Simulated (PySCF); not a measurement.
**Basis-set dependence of population analyses: `NBOC1CC1`**

C3H8BNO.
Z-matrix (Å and degrees, PBE0-D3(BJ)/def2-SVP geometry), rows numbered from 1:
```
N 
B   1  1.4019
O   2  1.3712  1  122.93
C   3  1.3856  2  120.62  1    -1.98
C   4  1.4879  3  117.31  2   148.08
C   4  1.5012  3  119.56  2    78.19
H   1  1.0113  2  123.52  3    -3.51
H   1  1.0094  2  121.93  3  -179.46
H   2  1.2092  1  120.33  3  -179.63
H   4  1.0982  3  114.01  2   -68.55
H   5  1.0927  4  118.87  6  -108.97
H   5  1.0928  4  115.68  6   107.79
H   6  1.0932  4  116.63  5  -107.18
H   6  1.0940  4  119.08  5   108.37
```

PBE0 throughout (PySCF), one geometry, spherical d and f functions. One conformer (not necessarily the lowest) at the PBE0-D3(BJ)/def2-SVP geometry, without solvent, vibrations or thermal averaging. Atoms taken as equivalent share a column and are averaged. The first 7 of 10 kinds of atom are listed.

Mulliken charges (e):

| basis | functions | N1 | B2 | O3 | C4 | C5/C6 | H7/H8 | H9 |
| --- | --- | --- | --- | --- | --- | --- | --- | --- |
| STO-3G | 38 | -0.480 | +0.283 | -0.248 | +0.015 | -0.183 | +0.201 | -0.065 |
| 6-31G | 70 | -0.869 | +0.550 | -0.541 | +0.039 | -0.362 | +0.336 | -0.051 |
| pcSseg-0 | 70 | -0.880 | +0.605 | -0.655 | -0.048 | -0.477 | +0.326 | +0.001 |
| 6-31G* | 100 | -0.817 | +0.372 | -0.429 | +0.087 | -0.400 | +0.350 | -0.048 |
| cc-pVDZ | 124 | -0.055 | -0.025 | -0.191 | +0.050 | -0.076 | +0.094 | -0.065 |
| def2-SVP | 124 | -0.163 | +0.039 | -0.241 | +0.043 | -0.104 | +0.130 | -0.054 |
| 6-311+G(2d,p) | 210 | -0.709 | +0.654 | -0.504 | -0.057 | -0.258 | +0.257 | -0.012 |
| aug-cc-pVDZ | 210 | -0.075 | -0.318 | -0.617 | +1.240 | +0.819 | -0.003 | +0.557 |
| def2-TZVP | 234 | -0.503 | +0.176 | -0.277 | -0.004 | -0.239 | +0.241 | -0.008 |
| IGLO-III | 290 | -0.551 | +0.513 | -0.445 | +0.103 | -0.249 | +0.206 | -0.087 |
| cc-pVTZ | 292 | -0.254 | +0.041 | -0.229 | +0.095 | -0.239 | +0.158 | -0.034 |
| pcSseg-2 | 328 | -0.456 | +0.528 | -0.501 | +0.115 | -0.114 | +0.158 | -0.108 |

IAO charges (e):

```json
{"basis": "STO-3G", "functions": "38", "N1": "-0.485", "B2": "+0.191", "O3": "-0.245", "C4": "-0.019", "C5/C6": "-0.285", "H7/H8": "+0.222", "H9": "-0.013"}
{"basis": "6-31G", "functions": "70", "N1": "-0.588", "B2": "+0.242", "O3": "-0.377", "C4": "+0.036", "C5/C6": "-0.314", "H7/H8": "+0.274", "H9": "-0.004"}
{"basis": "pcSseg-0", "functions": "70", "N1": "-0.547", "B2": "+0.223", "O3": "-0.366", "C4": "+0.036", "C5/C6": "-0.315", "H7/H8": "+0.263", "H9": "-0.011"}
{"basis": "6-31G*", "functions": "100", "N1": "-0.587", "B2": "+0.275", "O3": "-0.394", "C4": "+0.068", "C5/C6": "-0.305", "H7/H8": "+0.268", "H9": "-0.017"}
{"basis": "cc-pVDZ", "functions": "124", "N1": "-0.575", "B2": "+0.249", "O3": "-0.387", "C4": "+0.068", "C5/C6": "-0.308", "H7/H8": "+0.269", "H9": "-0.012"}
{"basis": "def2-SVP", "functions": "124", "N1": "-0.565", "B2": "+0.251", "O3": "-0.386", "C4": "+0.070", "C5/C6": "-0.299", "H7/H8": "+0.266", "H9": "-0.017"}
{"basis": "6-311+G(2d,p)", "functions": "210", "N1": "-0.609", "B2": "+0.266", "O3": "-0.400", "C4": "+0.064", "C5/C6": "-0.316", "H7/H8": "+0.280", "H9": "-0.010"}
{"basis": "aug-cc-pVDZ", "functions": "210", "N1": "-0.605", "B2": "+0.259", "O3": "-0.397", "C4": "+0.065", "C5/C6": "-0.316", "H7/H8": "+0.280", "H9": "-0.009"}
{"basis": "def2-TZVP", "functions": "234", "N1": "-0.607", "B2": "+0.269", "O3": "-0.401", "C4": "+0.067", "C5/C6": "-0.317", "H7/H8": "+0.279", "H9": "-0.011"}
{"basis": "IGLO-III", "functions": "290", "N1": "-0.610", "B2": "+0.268", "O3": "-0.401", "C4": "+0.065", "C5/C6": "-0.317", "H7/H8": "+0.281", "H9": "-0.010"}
{"basis": "cc-pVTZ", "functions": "292", "N1": "-0.604", "B2": "+0.268", "O3": "-0.399", "C4": "+0.067", "C5/C6": "-0.317", "H7/H8": "+0.279", "H9": "-0.012"}
{"basis": "pcSseg-2", "functions": "328", "N1": "-0.609", "B2": "+0.270", "O3": "-0.401", "C4": "+0.066", "C5/C6": "-0.317", "H7/H8": "+0.280", "H9": "-0.011"}
```

Some averages cover members that differ in this geometry, most widely: C5/C6, Mulliken in aug-cc-pVDZ +0.651 to +0.987; H7/H8, Mulliken in aug-cc-pVDZ -0.098 to +0.092; C5/C6, Mulliken in 6-311+G(2d,p) -0.301 to -0.215; C5/C6, Mulliken in def2-SVP -0.128 to -0.080 e.

**Question.** Which scheme is steadiest as the basis changes?

**Answer.** Largest range over the bases for any column: IAO 0.16 e, Mulliken 1.30 e. IAO charges move least and Mulliken charges most, counted in e. Without the minimal STO-3G basis the ranges are IAO 0.06, Mulliken 1.30 e.

**Question.** How much do the charges still move between the two largest bases, cc-pVTZ and pcSseg-2?

**Answer.** At most, over all atoms: Mulliken 0.487 e, IAO 0.006 e.

**Question.** What do the same runs give for the total energy, the frontier levels and the dipole moment?

**Answer.** 
| basis | energy (Eh) | HOMO (eV) | LUMO (eV) | μ (D) |
| --- | --- | --- | --- | --- |
| STO-3G | -270.2282 | -4.61 | 5.32 | 2.49 |
| 6-31G | -273.5998 | -7.30 | 1.85 | 2.99 |
| pcSseg-0 | -273.0519 | -7.53 | 1.68 | 3.14 |
| 6-31G* | -273.6761 | -7.23 | 1.94 | 2.60 |
| cc-pVDZ | -273.6993 | -7.33 | 1.53 | 2.58 |
| def2-SVP | -273.4893 | -7.44 | 1.50 | 2.68 |
| 6-311+G(2d,p) | -273.7685 | -7.58 | 0.09 | 2.47 |
| aug-cc-pVDZ | -273.7207 | -7.55 | -0.14 | 2.43 |
| def2-TZVP | -273.7913 | -7.55 | 0.96 | 2.45 |
| IGLO-III | -273.7984 | -7.57 | 0.59 | 2.43 |
| cc-pVTZ | -273.7847 | -7.51 | 1.06 | 2.48 |
| pcSseg-2 | -273.7943 | -7.58 | 0.50 | 2.45 |

The dipole is fixed by the density alone, so its range of 0.71 D shows that the density itself changes with the basis, not only its division among atoms.

Time and hardware: 12 timed runs behind this (inputs of 14 atoms) took 3.2 to 64 s of wall time each (median 21 s), on one thread of Arm Neoverse V1. Of these: PBE0/STO-3G NMR shielding, 3.2 s; PBE0/pcSseg-0 NMR shielding, 6.6 s; PBE0/def2-SVP NMR shielding, 12 s; PBE0/aug-cc-pVDZ NMR shielding, 30 s; PBE0/IGLO-III NMR shielding, 47 s; PBE0/pcSseg-2 NMR shielding, 64 s. Each time covers all that its run computed. The hosts were shared, so the times are rough.
